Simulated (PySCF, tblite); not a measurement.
Isomers of C9H9FN2, one GFN2-xTB conformer each. Single-point energies are computed at PBE0/pcSseg-1 (PySCF, gas phase, no added dispersion term), electronic only.

| SMILES | GFN2-xTB relative energy (kcal/mol) |
| --- | --- |
| Fc1cccc(N2CCC=N2)c1 | 25.1 |
| Fc1ccccc1N1CCC=N1 | 27.2 |
| N#C[C@@H]1CCC[C@@H]2[C@@H](C#N)[C@]12F | 63.9 |
| CN(C)[C@]12C=C(F)[C@]3(C#N)[C@H]1[C@@H]32 | 99.8 |
| CCn1ncc2cc(F)ccc21 | 8.4 |
| CCc1cn2c(F)cccc2n1 | 0.0 |

Conformers: `[F:1][c:2]1[cH:3][cH:4][cH:5][c:6]([N:7]2[CH2:8][CH2:9][CH:10]=[N:11]2)[cH:12]1` with C5–C6–N7–C8 180°; `[F:1][c:2]1[cH:3][cH:4][cH:5][cH:6][c:7]1[N:8]1[CH2:9][CH2:10][CH:11]=[N:12]1` with C6–C7–N8–C9 180°; `[N:1]#[C:2][C@@H:3]1[CH2:4][CH2:5][CH2:6][C@@H:7]2[C@@H:8]([C:9]#[N:10])[C@:11]12[F:12]` with C2–C3–C4–C5 -73°, C3–C4–C5–C6 -68°, C4–C5–C6–C7 49°, C5–C6–C7–C8 55°; `[CH3:1][N:2]([CH3:3])[C@:4]12[CH:5]=[C:6]([F:7])[C@:8]3([C:9]#[N:10])[C@H:11]1[C@H:12]23` with C1–N2–C4–C5 65°; `[CH3:1][CH2:2][n:3]1[n:4][cH:5][c:6]2[cH:7][c:8]([F:9])[cH:10][cH:11][c:12]12` with C1–C2–N3–N4 92°; `[CH3:1][CH2:2][c:3]1[cH:4][n:5]2[c:6]([F:7])[cH:8][cH:9][cH:10][c:11]2[n:12]1` with C1–C2–C3–C4 -94°.

Problem. What does PBE0/pcSseg-1 give for the same structures?

Solution. 
| SMILES | PBE0/pcSseg-1 E (Eh) | PBE0/pcSseg-1 (kcal/mol) | GFN2-xTB (kcal/mol) | point group |
| --- | --- | --- | --- | --- |
| CCc1cn2c(F)cccc2n1 | -557.02922 | 0.0 | 0.0 | C1 |
| CCn1ncc2cc(F)ccc21 | -557.02000 | 5.8 | 8.4 | C1 |
| Fc1cccc(N2CCC=N2)c1 | -556.98993 | 24.7 | 25.1 | Cs |
| Fc1ccccc1N1CCC=N1 | -556.98369 | 28.6 | 27.2 | Cs |
| N#C[C@@H]1CCC[C@@H]2[C@@H](C#N)[C@]12F | -556.96563 | 39.9 | 63.9 | C1 |
| CN(C)[C@]12C=C(F)[C@]3(C#N)[C@H]1[C@@H]32 | -556.87176 | 98.8 | 99.8 | Cs |

Both levels put the same isomer lowest; measured from each level's own lowest isomer, the values differ by up to 24.0 kcal/mol (N#C[C@@H]1CCC[C@@H]2[C@@H](C#N)[C@]12F: 63.9 against 39.9). As drawn, the lowest has an aromatic ring, which the highest lacks; the highest has a three-membered ring, a C≡N group and a C=C bond outside aromatic rings, which the lowest lacks.

Problem. Which frontier levels, dipoles and rotational constants go with these structures?

Solution. 
| SMILES | HOMO (eV, PBE0/pcSseg-1) | LUMO (eV) | dipole (D) | A, B, C (MHz) |
| --- | --- | --- | --- | --- |
| CCc1cn2c(F)cccc2n1 | -6.26 | -0.94 | 1.57 | 1975, 653.7, 514.7 |
| CCn1ncc2cc(F)ccc21 | -6.43 | -1.09 | 2.47 | 2122, 629.6, 509.3 |
| Fc1cccc(N2CCC=N2)c1 | -5.67 | -0.44 | 3.62 | 2329, 561.6, 455.1 |
| Fc1ccccc1N1CCC=N1 | -5.53 | -0.47 | 2.09 | 2068, 695.8, 524.1 |
| N#C[C@@H]1CCC[C@@H]2[C@@H](C#N)[C@]12F | -8.70 | 0.14 | 6.88 | 1320, 827.1, 691.4 |
| CN(C)[C@]12C=C(F)[C@]3(C#N)[C@H]1[C@@H]32 | -6.95 | -0.29 | 5.56 | 1956, 643.4, 555.5 |

Problem. What happens when harmonic zero-point energies from GFN2-xTB frequencies are added?

Solution. 
```tsv
SMILES	ZPE (kcal/mol)	electronic (kcal/mol)	with ZPE (kcal/mol)
CCc1cn2c(F)cccc2n1	101.5	0.0	0.0
CCn1ncc2cc(F)ccc21	101.6	5.8	5.9
Fc1cccc(N2CCC=N2)c1	101.2	24.7	24.3
Fc1ccccc1N1CCC=N1	101.2	28.6	28.3
N#C[C@@H]1CCC[C@@H]2[C@@H](C#N)[C@]12F	101.3	39.9	39.7
CN(C)[C@]12C=C(F)[C@]3(C#N)[C@H]1[C@@H]32	98.9	98.8	96.2
```

The zero-point energies span 2.7 kcal/mol. The order is unchanged.

Wall times with 21 atoms in the input, where recorded: PBE0/pcSseg-1 NMR shielding in PySCF (6 runs), 52 s to 2.8 min each. They ran on one thread of Arm Neoverse N1 or Arm Neoverse V2 (where recorded). Some hosts were shared, so the times are rough.
